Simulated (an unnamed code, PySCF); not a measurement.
Reaction R1 → P1, each structure at its B3LYP-D3(BJ)/def2-TZVP stationary point, reached from a drawn start; harmonic modes at that level show minima.
R1, CF6Si (SMILES FC(F)(F)[Si](F)(F)F) (charge 0, multiplicity 1):
```xyz
8

F      1.58048    -0.22657    -1.07416
C      0.95755    -0.06576     0.11182
F      1.46193     1.04473     0.68875
F      1.28988    -1.11570     0.89131
Si    -0.93866     0.06449    -0.10961
F     -1.26840     1.29929    -1.02225
F     -1.47144    -1.25036    -0.78318
F     -1.61133     0.24998     1.29733
```
P1, CF6Si (SMILES F[C]F.F[Si](F)(F)F) (charge 0, multiplicity 1):
```xyz
8

Si     0.811     0.811     0.812
F      1.724     1.715     1.719
F      1.746    -0.078    -0.078
F     -0.075     1.756    -0.072
F     -0.077    -0.075     1.753
C     -1.081    -1.067    -1.073
F     -1.299    -2.339    -0.928
F     -1.749    -0.723    -2.133
```

P less R. No zero-point or thermal terms. One arrangement of each flexible species, with no search for the lowest. No counterpoise correction.

Frozen-core correlation throughout.

The values were computed with the unnamed code; PySCF for the D3/D4 terms. Each number belongs to the level named beside it.

```
level                      reaction energy (kcal/mol)
-------------------------  --------------------------
SVWN5/def2-TZVPPD                               26.18
PBE-D4/def2-TZVPPD                              17.24
BLYP/def2-TZVPPD                                 9.30
revPBE/def2-TZVPPD                              13.04
revPBE-D3(BJ)/def2-TZVPPD                       14.44
r2SCAN-D3(BJ)/def2-TZVPPD                       15.30
B97M-V/def2-TZVPPD                               9.52
MP2/aug-cc-pV(T+d)Z                               [?]
CCSD(T)/aug-cc-pV(D+d)Z                           [?]
```

**Question.** What belongs in the gaps?

**Answer.** 
- MP2/aug-cc-pV(T+d)Z, reaction energy (kcal/mol): 12.03
- CCSD(T)/aug-cc-pV(D+d)Z, reaction energy (kcal/mol): 12.40
